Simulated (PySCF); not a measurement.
Core levels of SMILES [Cl][Zr+2]12345678([Cl])(<-[cH]9[cH]->1[cH]->2[cH-]->3[cH]->49)<-[cH]1[cH]->5[cH]->6[cH-]->7[cH]->81, C$_{10}$H$_{10}$Cl$_{2}$Zr

Geometry:
```
atom   x (Å)   y (Å)   z (Å)
 Zr1   0.693  -0.001   0.001
  C2  -1.318   0.187   1.448
  C3  -0.404   1.182   1.867
  C4   0.720   0.528   2.432
  C5   0.509  -0.862   2.341
  C6  -0.741  -1.079   1.712
  H7  -2.335   0.362   1.120
  H8  -0.587   2.251   1.884
  H9   1.553   1.014   2.927
 H10   1.148  -1.630   2.760
 H11  -1.234  -2.039   1.605
 C12  -1.172  -0.618  -1.529
 C13   0.010  -1.164  -2.076
 C14   0.848  -0.090  -2.464
 C15   0.178   1.118  -2.163
 C16  -1.065   0.795  -1.576
 H17  -2.060  -1.180  -1.262
 H18   0.199  -2.214  -2.267
 H19   1.796  -0.180  -2.983
 H20   0.517   2.113  -2.428
 H21  -1.856   1.502  -1.353
Cl22   2.296   1.691   0.013
Cl23   2.303  -1.686  -0.010
```

Level of theory for the core levels: PBE/x2c-SVPall-2c (x2c-SVPall-2c with s functions decontracted on Zr), isolated molecule, Gaussian nuclear model, structure from GFN2-xTB (PySCF 2.14 with density-fitted X2C routines). The geometry comes from tight binding, so the shape of the complex may be an artefact.

Spinor energies are not binding energies: they lack relaxation and carry the functional's self-interaction error, while the splittings of deep shells compare well with spectra.

**Question.** List the spinor energies −ε of Zr1 between 25 eV and 9 keV with their spin–orbit splittings (two-component X2C with spin–orbit coupling (screened-nuclear two-electron part)).

**Answer.** 
| shell | −ε (eV) | splitting (eV) |
| --- | --- | --- |
| 2s | 2465.3 |  |
| 2p1/2 | 2256.5 | 85.47 |
| 2p3/2 | 2171.1 |  |
| 3s | 403.0 |  |
| 3p1/2 | 325.2 | 13.63 |
| 3p3/2 | 311.6 |  |
| 3d3/2 | 174.79 | 2.41 |
| 3d5/2 | 172.38 |  |
| 4s | 53.52 |  |
| 4p1/2 | 32.89 | 1.74 |
| 4p3/2 | 31.16 |  |

Run time: the PySCF run behind this (23 atoms in its input) took 3.4 min of wall time on one thread of Intel Xeon 6975P-C, with a peak memory of 2 GiB. The host was shared with other jobs.
